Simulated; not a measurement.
HBe, charge +1, singlet, geometry from GFN2-xTB (such geometries of metal compounds can be far from the true shape) (a state made from the parent by changing its charge). Base run: CAM-B3LYP/6-31G*.

The program was given this input:
Input:
```yaml
crystal:
  periodic: [false, false, false]
  atoms:
    - {symbol: Be, position_ang: [-0.00000000, -0.00000000, -0.27954677]}
    - {symbol: H, position_ang: [0.00000000, 0.00000000, 1.11818707]}
basis:
  gaussian:
    orbitals: 6-31G*
hamiltonian:
  xc: cam_b3lyp
total_charge: 1
```

Each row names what was changed in the base input (with any setting that the change needs).

```
change                 basis functions     E (Eh)
---------------------  ---------------  ---------
base                                17  -14.92352
basis = def2-SV(P)                  11  -14.90567
basis = def2-SVP                    14  -14.90865
basis = cc-pVDZ                     19  -14.92154
basis = 6-31+G*                     21  -14.92368
basis = aug-pcseg-1                 22  -14.91886
basis = def2-TZVP                   25  -14.92525
basis = pcseg-2                     29  -14.92647
basis = 6-311++G**                  29  -14.92524
basis = def2-TZVPD                  31  -14.92554
basis = 6-311+G(2d,p)               33  -14.92538
basis = cc-pVTZ                     44  -14.92665
basis = def2-QZVPP                  66  -14.92801
```

Totals compare only among sets that treat the same electrons; sets with core potentials leave the core out.
